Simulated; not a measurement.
Reactions of C$_{2}$H$_{3}$NTe, SMILES `NC#C[TeH]`.

Computed with an electronic-structure code on PBE0-D4/def2-TZVP structures; ΔE is electronic, products minus reactants. CCSD(T)/CBS is the MP2 limit (def2-TZVPP, def2-QZVPP) plus CCSD(T) − MP2 in def2-TZVPP, frozen cores. This one scheme is used for every species, atoms too. Functionals use def2-TZVPP. B3LYP here is the variant with VWN-RPA as its local correlation; programs differ in this. No spin–orbit coupling; open shells (•) take unrestricted orbitals. Spin–orbit coupling would lower the free atoms: a little for C; strongly for Te. def2 core potentials past Kr. For Te outer-core shells are correlated without core-valence functions, so the limit isn't a true one: a few kJ/mol of doubt a bond, and 10 to 20 or more in all where bonds break to atoms. One conformer a species, not always the lowest.

```json
{"reaction": "`NC#C[TeH]` + `O[SiH2]F` → `O[SiH](F)[TeH]` + `C#CN`", "MP2/CBS(def2) (eV)": "-0.80", "HF/CBS(def2) (eV)": "-0.72", "B3LYP-D4 (eV)": "-0.76", "CCSD(T)/CBS(def2) (eV)": "-0.79"}
{"reaction": "`NC#C[TeH]` + H–F → `NC#CF` + H₂Te", "MP2/CBS(def2) (eV)": "1.69", "HF/CBS(def2) (eV)": "1.25", "B3LYP-D4 (eV)": "1.33", "CCSD(T)/CBS(def2) (eV)": "1.52"}
{"reaction": "`NC#C[TeH]` + H₂ → H₂Te + `C#CN`", "MP2/CBS(def2) (eV)": "-0.26", "HF/CBS(def2) (eV)": "-0.63", "B3LYP-D4 (eV)": "-0.37", "CCSD(T)/CBS(def2) (eV)": "-0.37"}
{"reaction": "`NC#C[TeH]` + H₂O → `NC#CO` + H₂Te", "MP2/CBS(def2) (eV)": "1.18", "HF/CBS(def2) (eV)": "0.82", "B3LYP-D4 (eV)": "0.87", "CCSD(T)/CBS(def2) (eV)": "1.05"}
{"reaction": "`NC#C[TeH]` + PH₃ → `P[TeH]` + `C#CN`", "MP2/CBS(def2) (eV)": "-0.53", "HF/CBS(def2) (eV)": "-0.51", "B3LYP-D4 (eV)": "-0.50", "CCSD(T)/CBS(def2) (eV)": "-0.51"}
{"reaction": "`NC#C[TeH]` + H₂ → `C#C[TeH]` + NH₃", "MP2/CBS(def2) (eV)": "-0.75", "HF/CBS(def2) (eV)": "-0.83", "B3LYP-D4 (eV)": "-0.60", "CCSD(T)/CBS(def2) (eV)": "-0.78"}
{"reaction": "`NC#C[TeH]` + `C#CS` → `SC#C[TeH]` + `C#CN`", "MP2/CBS(def2) (eV)": "-0.03", "HF/CBS(def2) (eV)": "0.02", "B3LYP-D4 (eV)": "-0.01", "CCSD(T)/CBS(def2) (eV)": "-0.01"}
{"reaction": "`NC#C[TeH]` + `C[SiH]1[O][AlH]1` → `C[SiH]1[O][Al]1[TeH]` + `C#CN`", "MP2/CBS(def2) (eV)": "-1.51", "HF/CBS(def2) (eV)": "-1.46", "B3LYP-D4 (eV)": "-1.40", "CCSD(T)/CBS(def2) (eV)": "-1.48"}
{"reaction": "`NC#C[TeH]` → 2 C• + 3 H• + N• + Te•", "MP2/CBS(def2) (eV)": "26.77", "HF/CBS(def2) (eV)": "16.70", "B3LYP-D4 (eV)": "26.17", "CCSD(T)/CBS(def2) (eV)": "26.04"}
{"reaction": "`NC#C[TeH]` + H–F → `FC#C[TeH]` + NH₃", "MP2/CBS(def2) (eV)": "1.05", "HF/CBS(def2) (eV)": "0.88", "B3LYP-D4 (eV)": "0.93", "CCSD(T)/CBS(def2) (eV)": "0.95"}
```

Largest T1 diagnostic: 0.015, for `C[SiH]1[O][AlH]1`.

Wall-clock times of runs on species here (2 to 10 atoms): PBE0-D4/def2-TZVPP single point (19 runs), 0.05 to 4.5 s each on 2 to 4 threads; B3LYP-D4/def2-TZVPP single point (19 runs), 0.1 to 7 s each on 2 to 4 threads; CCSD(T)/def2-QZVPP single point (8 runs), 0.15 s to 2.9 min each on 2 threads; PBE0-D4/def2-TZVP relaxation (19 runs), 0.15 to 43 s each on 2 to 4 threads; CCSD(T)/def2-TZVPP single point (19 runs), 0.1 s to 5.2 min each on 2 to 4 threads; PBE0-D4/def2-TZVP vibrational analysis (18 runs), 0.15 s to 2.3 min each on 2 threads. They ran on various AMD EPYC, Arm Neoverse and Intel Xeon processors (where recorded). Some hosts were shared, and the program was a development build.
